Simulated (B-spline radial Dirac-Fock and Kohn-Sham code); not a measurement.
## How the binding energies of Am⁺ add up

System: the Am⁺ ion, configuration [Rn] 5f7 7s1; nuclear rms radius 5.9048 fm (A = 243).

The run's input, task.json:

```json
{"items": [{
  "Z": 95,
  "q": 1,
  "cfg": [[1, 0, 2], [2, 0, 2], [2, 1, 6], [3, 0, 2], [3, 1, 6], [3, 2, 10], [4, 0, 2], [4, 1, 6], [4, 2, 10], [4, 3, 14], [5, 0, 2], [5, 1, 6], [5, 2, 10], [5, 3, 7], [6, 0, 2], [6, 1, 6], [7, 0, 1]],
  "A": 243,
  "rrms": 5.9048,
  "do": ["binding"]
}]}
```

Command: `python xray_run.py task.json out`

Level of theory: Dirac-Fock ΔSCF + Breit + QED; a radial atomic solver. Correlation and solid-state effects are left out. Energies are counted from the vacuum level. Subshells whose hole state is unreliable or did not converge are left out.

All terms are in eV, carry their sign (relaxation lowers the binding energy) and add up to the binding energy; ⟨r⟩ is the mean radius of the orbital in the initial state.

```
  subshell  −ε (Koopmans)  relaxation    Breit      QED  binding energy  ⟨r⟩ (bohr)
    K (1s)       125913.9     -109.62  -537.07  -287.47        124979.7       0.013
   L1 (2s)        24005.9      -66.56   -67.75   -48.57         23823.1       0.054
L2 (2p1/2)        23149.8      -72.60  -112.20    -4.56         22960.4       0.043
L3 (2p3/2)        18650.5      -65.90   -58.35    -6.51         18519.7       0.054
   M1 (3s)         6213.9      -38.94   -13.58   -11.41          6150.0       0.140
M2 (3p1/2)         5824.2      -40.62   -22.88    -1.42          5759.3       0.131
M3 (3p3/2)         4768.5      -36.90   -11.09    -1.77          4718.8       0.150
M4 (3d3/2)         4159.0      -40.74    -9.95     0.77          4109.0       0.130
M5 (3d5/2)         3950.2      -39.54    -6.57     0.26          3904.4       0.135
   N1 (4s)         1663.5      -19.48    -3.17    -3.06          1637.7       0.304
N2 (4p1/2)         1484.7      -19.68    -5.46    -0.31          1459.3       0.302
N3 (4p3/2)         1201.6      -17.70    -2.25    -0.42          1181.3       0.337
N4 (4d3/2)          917.5      -18.05    -1.70     0.23           898.0       0.333
N5 (4d5/2)          865.6      -17.48    -0.88     0.11           847.4       0.344
N6 (4f5/2)          490.9      -18.45    -0.07     0.22           472.6       0.331
N7 (4f7/2)          477.2      -18.14     0.30     0.17           459.5       0.336
   O1 (5s)          393.2       -8.96    -0.72    -0.77           382.7       0.631
O2 (5p1/2)          319.8       -8.59    -1.20    -0.05           309.9       0.654
O3 (5p3/2)          250.7       -7.46    -0.41    -0.08           242.7       0.730
O4 (5d3/2)          140.1       -6.50    -0.21     0.07           133.5       0.813
O5 (5d5/2)          129.5       -6.15    -0.05     0.04           123.3       0.841
 O6,7 (5f)          14.55       -3.13     0.09     0.03           11.55       1.332
P2 (6p1/2)          43.83       -1.91    -0.19     0.00           41.73       1.567
P3 (6p3/2)          32.09       -1.33    -0.05     0.00           30.70       1.819
   Q1 (7s)          10.88       -0.06    -0.01    -0.02           10.80       3.951
```

For the deepest level, K (1s), the Breit terms make up -0.430 % of the binding energy, QED -0.230 % and orbital relaxation -0.088 %.

Going to the tabulated ground configuration of the next ion removes an electron from Q1 (7s), computed at 10.80 eV. NIST lists 11.7 ± 0.4 eV as the ionisation energy of this species (semi-empirical), +0.90 eV from the computed value. Where a p, d or f shell is open in either ion the computed value averages over both j values and all terms, while the table refers to the lowest levels; that difference holds spin-orbit splitting (largest in heavy or highly charged ions), term energies where several electrons share open shells, and correlation, and it can reach 10 % or more.
